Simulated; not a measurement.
Results of a calculation; reference values are marked as such.
The mean radii <r> (bohr) of the occupied orbitals of an atom or ion are listed with their occupations. Code: a radial shooting solver on a logarithmic mesh with Libxc functionals. Model: scalar-relativistic Kohn-Sham, LB94 model potential, spin-unpolarised, spherical densities, finite nucleus; Fermi nuclear charge, rms radius of each element as measured or else 0.836 A^(1/3) + 0.57 fm.

orbital  occ.      <r>
1s          2  0.01160
2s          2  0.04862
2p          6  0.04684
3s          2   0.1259
3p          6   0.1326
3d         10   0.1214
4s          2   0.2703
4p          6   0.2959
4d         10   0.3054
4f         14   0.2939
5s          2   0.5435
5p          6   0.6203
5d         10   0.7158
6s          2    1.199
6p          6    1.551
5f         14    1.046
7s          2    3.453

Name the element and its charge.

Answer. Z = 102, nobelium, charge 0: No in [Rn] 5f14 7s2. The 1s radius gives Z: for a bare nucleus <r> = (2 gamma + 1)/(2Z) with gamma = sqrt(1 - (Z/c)^2), 0.01145 bohr for Z = 102, and screening makes it slightly larger (0.01160 here). The occupations add up to 102, and the charge is Z minus that.

Cost: the run behind this took 8.3 s on one thread (processor not recorded).
